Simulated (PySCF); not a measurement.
Species: [W(GeH3)(CO)5]-, C₅H₃GeO₅W (charge -1 and singlet state).
Structure used (PBE0-D3(BJ)/def2-SVP), in Å, numbered top down from 1:
```xyz
15
C5H3GeO5W angstrom
W      0.0087   -0.0051   -0.6255
Ge    -0.0275   -0.0064    2.0714
H      1.3336    0.2754    2.7945
H     -0.4851   -1.3365    2.7615
H     -0.9709    1.0448    2.7494
C      0.0184   -0.0026   -2.6271
O      0.0222   -0.0030   -3.7879
C      2.0516   -0.0042   -0.4664
O      3.1971   -0.0032   -0.3343
C     -2.0353   -0.0061   -0.4824
O     -3.1822   -0.0072   -0.3592
C      0.0096    2.0381   -0.4686
O      0.0125    3.1841   -0.3389
C      0.0085   -2.0488   -0.4827
O      0.0062   -3.1953   -0.3599
```

The closed-shell ground state was solved at several levels (PySCF, density fitting, gas phase). Atoms past krypton carry effective core potentials; spin–orbit coupling is left out. No diffuse functions stand in pcSseg-1 (pcSseg-2 on Ge, def2-TZVP on W), which bears on an anion's orbital energies.

```
                                          level  basis functions  HOMO (eV)  LUMO (eV)  gap (eV)
                                 PBE0/def2-SVPD              312      -2.67       2.21      4.88
B3LYP/pcSseg-1 (pcSseg-2 on Ge, def2-TZVP on W)              288      -2.35       2.17      4.52
  PBE/pcSseg-1 (pcSseg-2 on Ge, def2-TZVP on W)              288      -1.65       1.56      3.21
```

Problem. Estimate the row for PBE0/pcSseg-1 (pcSseg-2 on Ge, def2-TZVP on W), a basis of 288 functions; the other rows only guide the guess.

Solution. HOMO -2.54 eV, LUMO 2.37 eV, gap 4.91 eV.

Problem. Over all these levels, which gives the widest orbital gap and which the narrowest?

Solution. PBE0/pcSseg-1 (pcSseg-2 on Ge, def2-TZVP on W) (global hybrid, 25 % exact exchange) has the widest, 4.91 eV, and PBE/pcSseg-1 (pcSseg-2 on Ge, def2-TZVP on W) (GGA) the narrowest, 3.21 eV. The two share the basis. From the narrowest to the widest the HOMO moves by -0.89 eV and the LUMO by +0.81 eV.

Problem. In the pcSseg-1 (pcSseg-2 on Ge, def2-TZVP on W) basis, how does the gap go with the fixed share of exact exchange?

Solution. PBE (0 %) 3.21 eV; B3LYP (20 %) 4.52 eV; PBE0 (25 %) 4.91 eV. Each rise in the share widens the gap here.

Run times: 4 timed runs behind this (inputs of 15 atoms) needed 90 s to 3.4 min of wall time each, on one thread of Arm Neoverse V1. For example: TDDFT PBE0/def2-SVPD, 3.4 min. The hosts were shared with other jobs.
